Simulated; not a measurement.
Born–Oppenheimer molecular dynamics of BrH5OSi (8 atoms, charge 0, multiplicity 1). It starts at the highest image of a converged band. Of that band: Neighbouring images differ by up to 1.6 eV, so the band resolves the path poorly. A vibrational analysis at the climbing image gives one clearly imaginary mode, 608i cm⁻¹: a first-order saddle point.

Method: RHF/def2-SVP.

```
ensemble                      : NVE (velocity Verlet)
time step                     : 0.5 fs
steps asked                   : 200
starting velocities drawn for : 300 K
seed                          : 10663
```

Frames 5 fs apart, positions in Å.

Velocities at 20 fs (Å/ps):

```
Si -2.59 3.88 -0.02
H -34.42 2.12 12.88
H -19.53 -25.78 0.10
O -2.30 5.94 -5.72
H 1.29 3.61 -10.47
H 13.68 7.24 5.54
Br 1.84 -2.34 0.10
H 1.94 -3.81 75.32
```

```xyz
8
Properties=species:S:1:pos:R:3 time_fs=20 energy_less_start_eV=-0.339 T=738
Si 0.060 -0.130 -0.131
H -0.148 -0.170 1.274
H 1.467 -0.033 -0.599
O -0.739 1.284 -0.326
H -1.655 1.341 -0.535
H -0.555 -1.305 -0.818
Br 1.441 -2.283 1.099
H 0.662 -1.166 1.881
8
Properties=species:S:1:pos:R:3 time_fs=25 energy_less_start_eV=-0.853 T=1396
Si 0.042 -0.107 -0.132
H -0.305 -0.171 1.389
H 1.391 -0.089 -0.589
O -0.751 1.319 -0.363
H -1.666 1.360 -0.595
H -0.536 -1.252 -0.801
Br 1.450 -2.294 1.103
H 0.871 -1.469 2.077
8
Properties=species:S:1:pos:R:3 time_fs=30 energy_less_start_eV=-1.274 T=1937
Si 0.010 -0.077 -0.122
H -0.316 -0.214 1.310
H 1.444 0.018 -0.576
O -0.762 1.361 -0.416
H -1.671 1.373 -0.654
H -0.637 -1.230 -0.852
Br 1.461 -2.309 1.108
H 1.119 -1.829 2.419
8
Properties=species:S:1:pos:R:3 time_fs=35 energy_less_start_eV=-1.086 T=1701
Si -0.030 -0.042 -0.114
H -0.230 -0.300 1.272
H 1.374 0.193 -0.493
O -0.771 1.405 -0.481
H -1.687 1.391 -0.712
H -0.713 -1.122 -0.891
Br 1.475 -2.329 1.116
H 1.345 -2.157 2.689
8
Properties=species:S:1:pos:R:3 time_fs=40 energy_less_start_eV=-1.084 T=1703
Si -0.076 0.004 -0.114
H -0.194 -0.343 1.392
H 1.303 0.323 -0.397
O -0.781 1.448 -0.549
H -1.702 1.430 -0.760
H -0.723 -1.012 -0.925
Br 1.490 -2.352 1.131
H 1.626 -2.567 2.393
8
Properties=species:S:1:pos:R:3 time_fs=45 energy_less_start_eV=-1.168 T=1807
Si -0.127 0.062 -0.106
H -0.269 -0.228 1.283
H 1.347 0.348 -0.333
O -0.798 1.488 -0.615
H -1.720 1.504 -0.799
H -0.703 -1.032 -0.980
Br 1.508 -2.377 1.142
H 1.930 -3.027 2.528
8
Properties=species:S:1:pos:R:3 time_fs=50 energy_less_start_eV=-1.759 T=2562
Si -0.172 0.129 -0.109
H -0.490 -0.086 1.314
H 1.277 0.257 -0.273
O -0.820 1.527 -0.679
H -1.749 1.605 -0.840
H -0.611 -1.030 -0.939
Br 1.529 -2.408 1.159
H 2.056 -3.226 2.178
8
Properties=species:S:1:pos:R:3 time_fs=55 energy_less_start_eV=-1.658 T=2434
Si -0.216 0.197 -0.115
H -0.748 0.052 1.361
H 1.239 0.179 -0.201
O -0.846 1.569 -0.745
H -1.769 1.709 -0.873
H -0.543 -1.022 -0.848
Br 1.551 -2.439 1.177
H 2.229 -3.514 1.826
8
Properties=species:S:1:pos:R:3 time_fs=60 energy_less_start_eV=-1.365 T=2061
Si -0.265 0.263 -0.112
H -0.886 0.200 1.166
H 1.247 0.232 -0.089
O -0.870 1.617 -0.816
H -1.791 1.796 -0.890
H -0.590 -1.045 -0.802
Br 1.574 -2.471 1.194
H 2.381 -3.779 1.551
8
Properties=species:S:1:pos:R:3 time_fs=65 energy_less_start_eV=-1.559 T=2314
Si -0.312 0.322 -0.114
H -1.035 0.306 1.194
H 1.124 0.413 0.045
O -0.889 1.667 -0.895
H -1.816 1.859 -0.890
H -0.676 -0.950 -0.768
Br 1.601 -2.510 1.213
H 2.255 -3.611 1.126
8
Properties=species:S:1:pos:R:3 time_fs=70 energy_less_start_eV=-1.419 T=2131
Si -0.368 0.385 -0.114
H -1.117 0.373 1.268
H 1.060 0.635 0.172
O -0.903 1.714 -0.978
H -1.821 1.907 -0.884
H -0.745 -0.847 -0.793
Br 1.625 -2.544 1.233
H 2.360 -3.841 0.677
8
Properties=species:S:1:pos:R:3 time_fs=75 energy_less_start_eV=-1.752 T=2554
Si -0.432 0.457 -0.106
H -1.085 0.418 1.148
H 0.994 0.777 0.236
O -0.916 1.755 -1.056
H -1.823 1.980 -0.912
H -0.752 -0.809 -0.863
Br 1.652 -2.584 1.251
H 2.196 -3.599 0.452
```

Of the whole run (100 fs, mean temperature of the second half 2356 K): The conserved energy stayed within 0.59 meV per atom of its start (net change -0.5 meV per atom), so the integration is sound. The kinetic energy rose, since the run started high on the potential surface and went downhill. It ends in pieces (BrH + H4OSi), so much of that is their flight and rotation, not heat. A run of 0.1 ps of so small a system gives no equilibrium averages. The orbitals stay closed-shell, which can raise the energy where a bond breaks towards radicals; this wasn't checked here.

Time of the run: 5.5 min on 1 thread of Arm Neoverse V2, with other jobs on the host, peak memory 0.17 GiB.
